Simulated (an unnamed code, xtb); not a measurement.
Breaking the Si2–F1 bond in FH3Si (SMILES F[SiH3]) (multiplicity 1 held, fragments rigid). Energies count from the point at 1.606 Å.
Geometry at that point (charge 0, multiplicity 1):
```xyz
5

F      1.09031    -0.01711    -0.17021
Si    -0.49647     0.00779     0.07751
H     -0.94495     1.41511     0.06668
H     -0.77053    -0.61594     1.38810
H     -1.14675    -0.75426    -1.00795
```

Restricted levels (R-, RO-) in cc, def2 and unpolarised 6-31G sets keep to the state of the molecule at rest. Curves can end on different states.

Correlated levels freeze the cores.

Programs: the unnamed code with Gaussian orbitals; xtb for the GFN methods.  The GFN methods have no spin term and hold the electronic entropy of 300 K.

One of these levels gives -2.603 eV for the energy at R = 5.140 Å. Which one is it?
(A) R-CCSDT(Q)/cc-pV(D+d)Z
(B) GFN2-xTB
(C) R-MP2/cc-pV(D+d)Z
(D) R-CCSD(T)/cc-pV(D+d)Z

D, R-CCSD(T)/cc-pV(D+d)Z. The others give 4.928 (GFN2-xTB), 7.505 (R-MP2/cc-pV(D+d)Z), 5.589 (R-CCSDT(Q)/cc-pV(D+d)Z), in eV. The negative value is a failure of restricted CCSD(T), not the bond's true energy: on a closed-shell reference the perturbative triples correction blows up as the bond breaks (-0.352 hartree at 5.140 Å against -0.005 at 1.606 Å), so the curve turns over and falls below its starting point.

Doubts at one or more of the structures used: a restricted determinant that unrestricted orbitals would lower (R-MP2/cc-pV(D+d)Z, R-CCSD(T)/cc-pV(D+d)Z, R-CCSDT(Q)/cc-pV(D+d)Z); other coupled-cluster roots lie near (R-CCSD(T)/cc-pV(D+d)Z, R-CCSDT(Q)/cc-pV(D+d)Z); T1 above 0.05 (R-CCSD(T)/cc-pV(D+d)Z, R-CCSDT(Q)/cc-pV(D+d)Z).
